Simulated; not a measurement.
`[F][Zn][BH][SiH3]` + `[SiH3]NCBCl` → `[F][Zn][CH2]BCl` + `[SiH3]BN[SiH3]`  (redistribution)

Isolated molecules relaxed with PBE0-D4/def2-TZVP; ΔE leaves out vibrations. CCSD(T)/CBS adds triple-zeta CCSD(T) − MP2 to the extrapolated MP2 energy (def2 sets, frozen cores). Scalar relativity is left out up to krypton. Each species was taken in one conformer, which may not be the lowest.

`[F][Zn][BH][SiH3]`:

Cartesian coordinates in Å:
```
F -0.729 0.247 -3.799
Zn -0.686 -0.160 -2.087
B -0.625 -0.608 -0.107
Si 0.546 0.360 1.196
H -1.258 -1.550 0.278
H 0.129 0.263 2.621
H 1.858 -0.345 1.043
H 0.765 1.792 0.856
```

`[SiH3]NCBCl`:

Cartesian coordinates in Å:
```
Si 1.217 -0.999 0.791
N 0.733 -0.180 -0.644
C -0.292 0.850 -0.622
B -1.707 0.364 -0.183
Cl -2.913 1.551 0.257
H -0.014 -1.483 1.471
H 2.098 -2.129 0.403
H 1.953 -0.152 1.780
H 1.460 0.000 -1.320
H -0.489 1.189 -1.655
H 0.000 1.767 -0.088
H -2.046 -0.778 -0.191
```

`[F][Zn][CH2]BCl`:

Cartesian coordinates in Å:
```
F -3.194 -0.602 -0.358
Zn -1.546 -0.020 -0.296
C 0.260 0.687 -0.262
B 0.994 -0.377 0.535
Cl 1.731 -1.765 -0.267
H 0.533 0.791 -1.314
H 0.161 1.655 0.234
H 1.062 -0.369 1.728
```

`[SiH3]BN[SiH3]`:

```xyz
12

Si    0.533   -1.636   -0.812
B    -1.016   -0.345   -0.648
N    -0.978    0.829    0.112
Si    0.355    1.447    1.067
H     1.753   -1.245   -0.047
H     0.927   -1.774   -2.244
H     0.118   -2.986   -0.334
H    -2.031   -0.599   -1.239
H    -1.816    1.394    0.117
H     0.726    0.490    2.138
H     1.540    1.708    0.214
H    -0.113    2.718    1.675
```

```json
{"level": "HF/def2-TZVPP", "ΔE (kJ/mol)": "-241.9"}
{"level": "MP2/def2-TZVPP", "ΔE (kJ/mol)": "-267.7"}
{"level": "CCSD/def2-TZVPP", "ΔE (kJ/mol)": "-252.4"}
{"level": "MP2/CBS(def2)", "ΔE (kJ/mol)": "-265.3"}
```

Q: What does CCSD(T)/CBS give? (An estimate is asked.)

A: The calculation gave: -253.8 kJ/mol. The listed levels differ from it by 11.9, -13.9, 1.4, -11.5 kJ/mol.

Largest T1 diagnostic among the species: 0.016.

In def2-TZVPP, CCSD(T) changes the Hartree–Fock value by −14.3 kJ/mol (the triples alone add −3.8 kJ/mol) and MP2 by −25.8 kJ/mol. The D4 term adds −3.2 kJ/mol with B3LYP and −1.5 kJ/mol with PBE0; it sums over pairs of atoms, weighted by their polarisabilities, and B3LYP, whose exchange is more repulsive, gets the larger term.

B3LYP here is the variant with VWN-RPA as its local correlation; programs differ in this.

Wall times of runs on species here (8 to 12 atoms): PBE0-D4/def2-TZVPP single point (4 runs), 2.5 to 4.1 s each; PBE0-D4/def2-TZVP relaxation (4 runs), 25 to 99 s each; CCSD(T)/def2-TZVPP single point (2 runs), 97 to 98 s each; PBE0-D4/def2-TZVP vibrational analysis, 2.4 min. They ran on 4 threads of various Arm Neoverse and Intel Xeon processors. The hosts were shared, so the times are rough. The program was a development build.
